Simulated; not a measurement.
C2H5BS, SMILES `BSC=C` at its PBE0-D4/def2-TZVP geometry, where that method's forces vanish. Charge 0, multiplicity 1.

| atom | x (Å) | y (Å) | z (Å) |
| --- | --- | --- | --- |
| B1 | 0.860 | -1.279 | 1.439 |
| S2 | 0.340 | 0.359 | 1.080 |
| C3 | -0.288 | 0.283 | -0.558 |
| C4 | -0.772 | 1.346 | -1.182 |
| H5 | 0.742 | -2.147 | 0.630 |
| H6 | 1.327 | -1.453 | 2.520 |
| H7 | -0.251 | -0.697 | -1.023 |
| H8 | -0.806 | 2.323 | -0.712 |
| H9 | -1.153 | 1.264 | -2.193 |

Question: For each bond, give half the difference of the two atoms' forces along it (eV/Å; positive pushes the atoms apart) under PBE-D4, r2SCAN-D4, B3LYP-D4, ωB97M-V in def2-TZVPP. (Estimate.)

Answer: the program gave:
```tsv
bond	length (Å)	PBE-D4	r2SCAN-D4	B3LYP-D4	ωB97M-V
B1–S2	1.755	0.07	0.07	0.15	0.07
B1–H5	1.193	0.05	-0.04	-0.12	-0.12
B1–H6	1.191	0.04	-0.06	-0.14	-0.11
S2–C3	1.756	0.01	0.06	0.21	0.27
C3–C4	1.325	0.38	0.18	0.07	-0.08
C3–H7	1.085	0.03	-0.08	-0.13	-0.12
C4–H8	1.084	0.00	-0.08	-0.06	-0.02
C4–H9	1.083	0.01	-0.07	-0.09	-0.05
```

B3LYP here is the variant with VWN-RPA as its local correlation; programs differ in this.

Wall times of runs on this molecule (9 atoms): PBE-D4/def2-TZVPP single point, 2.3 s; B3LYP-D4/def2-TZVPP single point, 3.7 s; wB97M-V/def2-TZVPP single point, 9 s; PBE0-D4/def2-TZVP vibrational analysis, 1.8 min. They ran on 2 threads of AMD EPYC 7B13. The hosts were shared, so the times are rough. The program was a development build.
